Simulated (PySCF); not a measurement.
The PySCF input, for methylenecyclopropane with one C–H bond (C3–H7) stretched to 2.4 times its length:
```python
from pyscf import gto, scf, mcscf, mrpt
import numpy

mol = gto.M(
    atom='''
C    -0.001293   -0.002752    0.320815
C     0.004760   -0.750843   -0.937433
C     0.002744    0.766812   -0.924425
C    -0.006562   -0.013963    1.627915
H    -0.897060   -1.263299   -1.242085
H     0.910337   -1.260961   -1.234780
H     2.172853    2.008917   -1.616915
H    -0.900441    1.282018   -1.220268
H    -0.007627   -0.936362    2.186569
H    -0.010064    0.898719    2.202298
''',
    basis='6-31g',
    charge=0,
    spin=0,
    verbose=4,
)

mf = scf.RHF(mol)
mf.kernel()
mc = mcscf.CASCI(mf, 5, 6)
mc.fix_spin_(ss=0.0)
mc.kernel()
occ = numpy.linalg.eigvalsh(mc.fcisolver.make_rdm1(mc.ci, mc.ncas, mc.nelecas))[::-1]
ss = mc.fcisolver.spin_square(mc.ci, mc.ncas, mc.nelecas)[0]
print('natural occupations', occ.round(4), ' <S^2>', round(ss, 4))
e2 = mrpt.NEVPT(mc).kernel()
print('E(NEVPT2) = %.10f' % (mc.e_tot + e2))
```

Task: What does this run give for the SCF-reference dipole moment, SCF-reference Mulliken (on the basis functions themselves) charges in atom order, nuclear repulsion energy, total energy, SCF-reference HOMO-LUMO gap, number of basis functions?

Result (closed-shell RHF gives a stretched bond too much ionic character, which affects the SCF-reference dipole moment and charges): 
```
Item                                                                                                                                                                       Value
--------------------------------------------------------------------------------  ----------------------------------------------------------------------------------------------
SCF-reference dipole moment                                                                                                                                               3.07 D
SCF-reference Mulliken (on the basis functions themselves) charges in atom order  C1 -0.05, C2 -0.35, C3 -0.07, C4 -0.37, H5 0.20, H6 0.23, H7 -0.15, H8 0.20, H9 0.18, H10 0.19
nuclear repulsion energy                                                                                                                                             106.6638 Eh
total energy                                                                                                                                                        -155.0271 Eh
SCF-reference HOMO-LUMO gap                                                                                                                                              7.91 eV
number of basis functions                                                                                                                                                     48
```
